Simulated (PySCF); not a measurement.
Mass spectrum arithmetic for cis-Pd(SCN)2(CNMe)2

Species: `C[N+]#[C-]->[Pd](<-[C-]#[N+]C)([S]C#N)[S]C#N` (cis-Pd(SCN)2(CNMe)2).

Calculated from isotope tables alone.

(1) What are the average molar mass and the monoisotopic mass?

(2) Give the isotope pattern of the molecular ion M+•, merging species of the same nominal mass.

(3) Which singly substituted isotopologues are there?

(4) Which m/z would the protonated, sodiated and deprotonated molecule have?

(5) What is the composition by mass?

Results:

(1) For C6H6N4PdS2, with standard atomic weights, 1 × 106.420 + 2 × 32.060 + 6 × 12.011 + 4 × 14.007 + 6 × 1.008 = 304.682 g/mol. From the most abundant isotopes (106Pd, 32S, 12C, 14N, 1H), 1 × 105.903486 + 2 × 31.972071 + 6 × 12.000000 + 4 × 14.003074 + 6 × 1.007825 = 303.9069 u.

(2) 
| nominal mass | m/z (centroid) | relative intensity |
| --- | --- | --- |
| 300 | 299.9084 | 3.3 |
| 301 | 300.9102 | 0.3 |
| 302 | 301.9069 | 36.8 |
| 303 | 302.9080 | 76.7 |
| 304 | 303.9064 | 100.0 |
| 305 | 304.9063 | 15.8 |
| 306 | 305.9063 | 95.8 |
| 307 | 306.9080 | 9.3 |
| 308 | 307.9070 | 46.8 |
| 309 | 308.9089 | 4.4 |
| 310 | 309.9038 | 3.9 |
| 311 | 310.9056 | 0.3 |
| 312 | 311.9010 | 0.1 |

Lines under 0.1 % of the tallest are left out. One electron mass, 0.00055 u, is taken off. Abundances used (%; other tables differ somewhat): 102Pd 1.02, 104Pd 11.14, 105Pd 22.33, 106Pd 27.33, 108Pd 26.46, 110Pd 11.72; 32S 94.93, 33S 0.76, 34S 4.29, 36S 0.02; 12C 98.93, 13C 1.07; 14N 99.632, 15N 0.368; 1H 99.9885, 2H 0.0115.

(3) Intensity in % of the monoisotopic species:

```tsv
isotope	mass shift (u)	m/z	intensity (%)
102Pd	-3.99788	299.9084	3.73
104Pd	-1.99945	301.9069	40.76
105Pd	-0.99840	302.9079	81.71
15N	+0.99703	304.9034	1.48
33S	+0.99939	304.9057	1.60
13C	+1.00335	304.9097	6.49
2H	+1.00628	304.9126	0.07
34S	+1.99580	305.9021	9.04
108Pd	+2.00041	305.9067	96.82
36S	+3.99501	307.9013	0.04
110Pd	+4.00167	307.9080	42.88
```

Species under 0.02 % are left out.

(4) [M+H]+ 304.9142, [M+Na]+ 326.8961, [M−H]− 302.8996, for the monoisotopic species (arithmetic only; whether such ions form is another matter).

(5) Pd 34.93 %, S 21.04 %, C 23.65 %, N 18.39 %, H 1.99 %.

Time and hardware: the PBE0-D3(BJ)/def2-SVP geometry optimisation behind this (19 atoms in its input) lasted 22 min of wall time on one thread of Arm Neoverse V2, with a peak memory of 1.6 GiB. The host was shared, so the time is rough.
